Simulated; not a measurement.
```yaml
crystal:
  periodic: [false, false, false]
  atoms:
    - {symbol: C, position_ang: [-0.479455, -0.994747, -0.324028]}
    - {symbol: C, position_ang: [-0.155957, 0.257546, 0.443114]}
    - {symbol: S, position_ang: [1.624119, 0.406101, 1.143587]}
    - {symbol: B, position_ang: [0.778873, 1.355295, -0.049216]}
    - {symbol: F, position_ang: [0.925045, 2.365613, -0.868468]}
    - {symbol: H, position_ang: [-0.585653, -1.857758, 0.337469]}
    - {symbol: H, position_ang: [0.290628, -1.222657, -1.062921]}
    - {symbol: H, position_ang: [-1.428003, -0.860074, -0.853687]}
    - {symbol: H, position_ang: [-0.881099, 0.504382, 1.216950]}
basis:
  gaussian: {orbitals: ANO-RCC-VTZP}
total_charge: 1
magnetization: {spin_polarized: true, initial_magnetization: 2}
hamiltonian: {xc: {name: BLYP}, dispersion: d3bj}
accuracy: high
scf: {lower_state_search: light}
output: {forces: true}
```

```sh
$ dft run in.yaml --threads 2 --pin off --events-out ev --progress --plain --max-ram 4352MiB
```

Q: How does the program answer? (Best estimate.)

A: the program gave: The input was rejected before any iteration.
```
Error: a molecule whose nuclei and cores have a total charge of 46 cannot have a net charge of 1 together with 2 unpaired electrons
```
